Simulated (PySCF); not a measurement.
Here is a job for PySCF.
```python
from pyscf import gto, scf, dft

mol = gto.Mole()
mol.atom = '''
    N     0.00000000    0.00000000    0.00000000
'''
mol.basis = '3-21g'
mol.spin = 3
mol.verbose = 5
mol.build()

mf = dft.UKS(mol)
mf.xc = 'b3lyp'
mf.kernel()
```

Task: Estimate the total energy that PySCF with B3LYP/3-21G returns for this input.

Result: -54.2955 Eh

Task: Estimate the <S^2> that B3LYP/3-21G returns for this input.

Result: 3.751

Task: What is the computed HOMO energy (B3LYP/3-21G)?

Result: -8.95 eV

These values belong to the state on which the SCF converged, which isn't shown to be the lowest.
